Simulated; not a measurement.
Reactions of CH7NSSi2, SMILES `C[SiH]1S[SiH]1N`.

Isolated molecules relaxed with PBE0-D4/def2-TZVP; ΔE leaves out vibrations. CCSD(T)/CBS is the MP2 limit (def2-TZVPP, def2-QZVPP) plus CCSD(T) − MP2 in def2-TZVPP, frozen cores. This one scheme is used for every species. Functionals use def2-TZVPP. Triplets are unrestricted, without spin–orbit coupling. One conformer a species, not always the lowest.

| reaction | CCSD/CBS(def2) (kcal/mol) | B2PLYP (kcal/mol) | PBE-D4 (kcal/mol) | PBE0-D4 (kcal/mol) |
| --- | --- | --- | --- | --- |
| `C[Si@@H]1S[Si@@H]1N` → `C1N[SiH2]S[SiH2]1` | 1.0 | 2.3 | 5.9 | 3.7 |
| `C[Si@@H]1S[Si@@H]1N` → `N[SiH]1[SiH2]CS1` | 17.8 | 18.4 | 18.3 | 18.3 |
| `C[Si@@H]1S[Si@@H]1N` + `BN(C)C` → `N[SiH]1[SiH2]S1` + `CBN(C)C` | 1.6 | 1.7 | 1.4 | 1.4 |
| `C[Si@@H]1S[Si@@H]1N` + H₂ → `C[SiH]1[SiH2]S1` + NH₃ | 7.0 | 7.2 | 7.5 | 7.1 |
| `C[Si@@H]1S[Si@@H]1N` + `[OH][Al]([SH])[SH]` → `C[O][Al]([SH])[SH]` + `N[SiH]1[SiH2]S1` | 24.6 | 23.4 | 24.1 | 24.3 |
| `C[Si@@H]1S[Si@@H]1N` + H₂ → `N[SiH]1[SiH2]S1` + CH₄ | -6.3 | -7.0 | -4.7 | -5.4 |
| `C[Si@@H]1S[Si@@H]1N` → `[SiH3][SiH]1NCS1` | 40.1 | 40.3 | 40.4 | 40.5 |
| `C[Si@@H]1S[Si@@H]1N` → `N=C([SiH3])S[SiH3]` | 61.5 | 58.3 | 59.9 | 64.1 |
| `C[Si@@H]1S[Si@@H]1N` → `[CH2]` (triplet) + `N[SiH]1[SiH2]S1` | 112.1 | 112.4 | 116.6 | 114.6 |
| `C[Si@@H]1S[Si@@H]1N` + `F[C]1(S)[NH][AlH]1` → `CS[C]1(F)[NH][AlH]1` + `N[SiH]1[SiH2]S1` | 11.3 | 11.2 | 11.2 | 11.3 |

Q: Give the CCSD(T)/CBS values in the same order. (Estimate.)

A: the program gave: 2.0, 18.0, 1.8, 7.8, 25.0, -5.3, 40.7, 60.8, 115.0, 11.2 kcal/mol.

Largest T1 diagnostic: 0.015, for `F[C]1(S)[NH][AlH]1`.

Wall-clock times of runs on species here (2 to 15 atoms): PBE-D4/def2-TZVPP single point (17 runs), 0.1 to 6.5 s each on 2 to 4 threads; CCSD(T)/def2-TZVPP single point (17 runs), 0.1 s to 8 min each on 2 to 4 threads, plus one NVIDIA H100 GPU for 2 of the runs. They ran on various AMD EPYC, Arm Neoverse and Intel Xeon processors (where recorded). Some hosts and some GPUs were shared with other jobs. The program was a development build.
